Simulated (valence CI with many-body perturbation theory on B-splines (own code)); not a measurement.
Sg²³⁺ in brief

Calculated by configuration interaction combined with many-body perturbation theory (CI+MBPT): five valence electrons over a frozen Dirac-Fock core [Xe] 4f14 5d10, a basis of 7 s, 7 p, 7 d, 7 f, 4 g, 2 h functions for each j, with the one-electron correlation potential Σ1 (screened to all orders), the two-electron term Σ2, the three-electron term Σ3, Breit, model QED; selected single and double excitations, second order for the rest, scaled by the run's own slope (own B-spline code, finite nucleus).

No measured levels were compared; by estimate terms of the open shell hold to a few per cent of their energy, and close levels can change places; configurations with another count of f electrons can be misplaced by thousands of cm⁻¹. Among the levels kept, up to 1000 cm⁻¹ of a level comes from second order outside the variational space, and about a tenth of that is noise between levels of different J, which matters for small intervals. The start configuration was taken from a lighter ion of the sequence.

Levels are named by their leading jj configuration (3d3/2^4 stands for four electrons in 3d with j = 3/2), which in mixed levels can hold well under half, so a name can repeat and another be missing.

Rates and lifetimes use the calculated energies. Strong lines usually hold to 10 to 20 %, long lifetimes can be off by a factor of two.

Problem. What is the ground level?

Solution. (5f5/2^3 6s^2) J=9/2, composition 66 % 5f3 6s2 4I° + 28 % 5f3 6s2 2H° + 4 % 5f3 6s2 2G°, g = 0.799.

Problem. What is the ionisation energy?

Solution. 552.25 eV.

Problem. How well does LS coupling describe the low levels?

Solution. Among the lowest 20 levels the leading LS term, summed over configurations, holds 50 % on average. For single configurations the figures are 49 % in LS and 89 % in jj coupling. Terms mix most in the J = 9/2 level at 81567 cm⁻¹, where the leading one holds 28 %.

Problem. Name the longest-lived excited levels whose lifetime is computed, and their main decay.

Solution. (5f5/2^3 6s^2) J=5/2 at 35951 cm⁻¹ lives 199 ms, mostly by M1 to (5f5/2^3 6s^2) J=3/2; (5f5/2^2 5f7/2 6s^2) J=15/2 at 67832 cm⁻¹ lives 48.0 ms, mostly by M1 to (5f5/2^2 5f7/2 6s^2) J=13/2. The lifetime of (5f5/2^3 6s^2) J=3/2 is too uncertain to give, and may be longer.

Problem. Where does the other parity begin?

Solution. At (5f5/2^4 6s) J=7/2, 84456 cm⁻¹.

The run behind this needed 32 min of wall time on one thread of Intel Xeon at 2.3 GHz. The host was shared with other jobs.
